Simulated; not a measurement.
CH$_{6}$AlBO, SMILES `BO[CH2][AlH2]`, relaxed with RKS PBE0-D4/def2-TZVP from a PBE-D4/def2-SVP geometry. The force threshold is 0.005 eV/Å; the program also tests the step.

Total charge 0; spin multiplicity 1.

Start:

```xyz
10

B    -1.962    0.274    0.245
O    -0.704    0.688    0.499
C     0.420   -0.203    0.587
Al    1.740    0.052   -0.887
H    -2.202   -0.918    0.090
H    -2.814    1.142    0.181
H     0.076   -1.267    0.622
H     0.921   -0.023    1.566
H     1.389    0.978   -2.142
H     3.136   -0.724   -0.762
```

**Question.** By how much does the energy fall, and how many steps does the optimiser take? (An estimate is asked.)

**Answer.** Computed: 0.03 eV, in 8 steps, 1 of them rejected.

**Question.** Which bonds change most? (An estimate is asked.)

**Answer.** Computed: B1–H5 from 1.226 to 1.205 Å; B1–H6 from 1.218 to 1.197 Å; C3–H7 from 1.119 to 1.100 Å; C3–H8 from 1.115 to 1.097 Å.

**Question.** Give the relaxed structure. (Best estimate.)

**Answer.** Computed: 
```xyz
10

B    -1.940    0.276    0.245
O    -0.693    0.690    0.495
C     0.416   -0.206    0.585
Al    1.726    0.049   -0.877
H    -2.170   -0.897    0.096
H    -2.788    1.118    0.175
H     0.061   -1.247    0.609
H     0.901   -0.036    1.554
H     1.370    0.960   -2.123
H     3.117   -0.708   -0.760
```

Wall times of runs on this molecule (10 atoms): PBE0-D4/def2-SVP single point, 1.4 s; PBE0-D4/def2-TZVP relaxation, 45 s; PBE0-D4/def2-TZVP vibrational analysis, 2.4 min. They ran on 2 threads of Intel Xeon Platinum 8259CL. The hosts were shared with other jobs. The program was a development build.
